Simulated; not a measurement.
The numbers below are computed, except where a source is named.
Exchange energies: the exact (Fock) value of the Kohn-Sham orbitals and density-functional approximations, in hartree. Species: N [He] 2s2 2p3; Ru3+ [Kr] 4d5; Cr+ [Ar] 3d5; Au [Xe] 4f14 5d10 6s1. Code: a radial shooting solver on a logarithmic mesh with Libxc functionals. Model: non-relativistic Kohn-Sham, exchange-only B88, spin-polarised, spherical densities, point nucleus. Every spin shell is full or empty, so the densities are truly spherical. Functionals are evaluated on that one density, not self-consistently.

functional	N	Ru3+	Cr+	Au
exact	-6.56478	-128.318	-47.5035	-338.019
LDA	-5.8746	-121.68	-44.405	-325.25
RPBE	-6.5976	-128.00	-47.568	-337.41
PW86	-6.6201	-128.12	-47.748	-336.87
OPTX	-6.5702	-129.69	-47.798	-344.52
SOGGA	-6.2742	-125.20	-46.163	-332.04
TPSS	-6.5997	-127.99	-47.645	-336.72
revTPSS	-6.5729	-127.15	-47.294	-335.10
Tao-Mo	-6.5952	-127.30	-47.406	-335.33

Timing: 4 timed runs behind this needed 0.08 to 0.27 s of wall time each, on one thread (processor not recorded).
